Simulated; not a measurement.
Species: Fm XCIII. Configuration: [He] 2s2 2p4. Calculated with a radial shooting solver on a logarithmic mesh with Libxc functionals: Dirac Kohn-Sham, relativistic LDA (MacDonald-Vosko exchange, VWN5 correlation), spin-unpolarised, spherical densities, finite nucleus; open shells fill j = l - 1/2 first; Fermi nuclear charge, rms radius 5.89 fm (estimated from 0.836 A^(1/3) + 0.57 fm).

Normalised radial functions P(r) = r R(r) (large component), r in bohr:

r,1s1/2,2p1/2
0.0009653,3.3854,0.3011
0.00116,3.7722,0.3524
0.001395,4.1858,0.4133
0.001676,4.6222,0.4861
0.002031,5.0946,0.5776
0.002442,5.5533,0.6838
0.002935,6.0035,0.8118
0.003556,6.4437,0.9738
0.004274,6.8124,1.1614
0.005138,7.0997,1.3862
0.006225,7.2774,1.6656
0.007483,7.2953,1.9803
0.008995,7.1326,2.3415
0.01081,6.7671,2.7449
0.0131,6.1631,3.1979
0.01575,5.3894,3.6388
0.01893,4.4717,4.0499
0.02293,3.4402,4.3934
0.02757,2.4754,4.5797
0.03314,1.6251,4.5665
0.04015,0.9312,4.2949
0.04826,0.4767,3.7822
0.05801,0.2079,3.0700
0.06973,0.0748,2.2575
0.08449,0.0201,1.4416
0.1016,0.0043,0.8087
0.1221,0.0007,0.3807
0.1479,0.0001,0.1383
0.1778,0.0000,0.0404

1s1/2: eigenvalue -152407 eV, 0 radial nodes, <r> = 0.0121 bohr, 90 % of the charge inside 0.0225 bohr. 2p1/2: eigenvalue -37095 eV, 0 radial nodes, <r> = 0.0388 bohr, 90 % of the charge inside 0.0663 bohr.

The calculation behind this needed 0.03 s on one thread (processor not recorded).
